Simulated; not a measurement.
Values are calculated unless marked as measured or tabulated.
No43+, 59 electrons, occupied as [Kr] 4d10 4f13.

Code: a radial shooting solver on a logarithmic mesh with Libxc functionals. Model: Dirac Kohn-Sham, PBE, spin-unpolarised, spherical densities, finite nucleus; open shells fill j = l - 1/2 first; Fermi nuclear charge, rms radius 5.9 fm (estimated from 0.836 A^(1/3) + 0.57 fm).

Energy parts (hartree):
| part | energy |
|---|---|
| total | -35731.6396 |
| kinetic | 46900.3452 |
| electron-nucleus | -91392.0867 |
| Hartree | 9276.7895 |
| exchange-correlation | -516.6876 |

Orbitals (lengths in bohr, moments of r in powers of bohr):
| orbital | occ. | eigenvalue (hartree) | <r^4> | <1/r> | <r^2> |
|---|---|---|---|---|---|
| 1s1/2 | 2 | -5554.114 | 1.108e-07 | 149.4 | 0.0001929 |
| 2s1/2 | 2 | -1128.782 | 0.00001415 | 38.81 | 0.002787 |
| 2p1/2 | 2 | -1096.457 | 7.761e-06 | 38.93 | 0.001864 |
| 2p3/2 | 4 | -857.8147 | 0.00001792 | 25.73 | 0.003015 |
| 3s1/2 | 2 | -336.8595 | 0.0004984 | 13.95 | 0.01807 |
| 3p1/2 | 2 | -321.6792 | 0.0004117 | 13.89 | 0.01600 |
| 3p3/2 | 4 | -264.9064 | 0.0007514 | 10.38 | 0.02192 |
| 3d3/2 | 4 | -241.1502 | 0.0004604 | 10.28 | 0.01620 |
| 3d5/2 | 6 | -230.3784 | 0.0005419 | 9.660 | 0.01774 |
| 4s1/2 | 2 | -130.7936 | 0.009072 | 6.082 | 0.07995 |
| 4p1/2 | 2 | -123.6406 | 0.008868 | 5.989 | 0.07820 |
| 4p3/2 | 4 | -107.4337 | 0.01457 | 4.797 | 0.1010 |
| 4d3/2 | 4 | -96.20414 | 0.01382 | 4.643 | 0.09611 |
| 4d5/2 | 6 | -93.27695 | 0.01564 | 4.427 | 0.1025 |
| 4f5/2 | 6 | -78.69105 | 0.01253 | 4.222 | 0.08755 |
| 4f7/2 | 7 | -77.83003 | 0.01323 | 4.141 | 0.09024 |

The highest occupied level is 4f7/2 at -2117.9 eV. The electron density at the nucleus is 1.445e+07 e/bohr^3. For comparison, the ionisation energy in NIST's Atomic Spectra Database is 2010 eV (theoretical). In exact Kohn-Sham theory the highest level is minus the ionisation energy, but local and semilocal functionals leave it too shallow, through self-interaction and a potential that decays too fast; potentials with the right tail come closer.

Beside tabulated values, note that spin-unpolarised runs miss the spin-polarisation part of the exchange energy of open shells.

The run behind this needed 0.12 s (wall time) on one thread (processor not recorded).
